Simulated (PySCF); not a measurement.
The scaffold allenyl-X carries different groups X. Isolated molecules, 0 K electronic values unless said otherwise. One relaxed conformer stands for each flexible species; it need not be the lowest. Strings in code marks are SMILES.

Level of theory: PySCF with PBE-D3(BJ)/def2-TZVP // PBE0-D3(BJ)/def2-TZVP. All candidates: neutral, multiplicity 1. Delta-SCF ions had no search for a lower state. Excitations are Tamm–Dancoff values on a coarser integration grid. The basis has no diffuse functions, so Rydberg states are missing or too high.

```json
{
  "HOMO": "-5.20 eV",
  "vertical ionisation energy (Delta-SCF)": "8.37 eV",
  "S1 excitation (TDA)": "2.05 eV"
}
```

Problem. Which member has these values?
(A) `C=C=CCl`
(B) `C=C=CC=S`
(C) `C=C=CCC`
(D) `C=C=CNC`

Solution. B, `C=C=CC=S`. The others give `C=C=CNC`: -4.63 eV, 7.69 eV, 3.96 eV; `C=C=CCC`: -6.06 eV, 9.16 eV, 5.54 eV; `C=C=CCl`: -6.17 eV, 9.37 eV, 4.59 eV
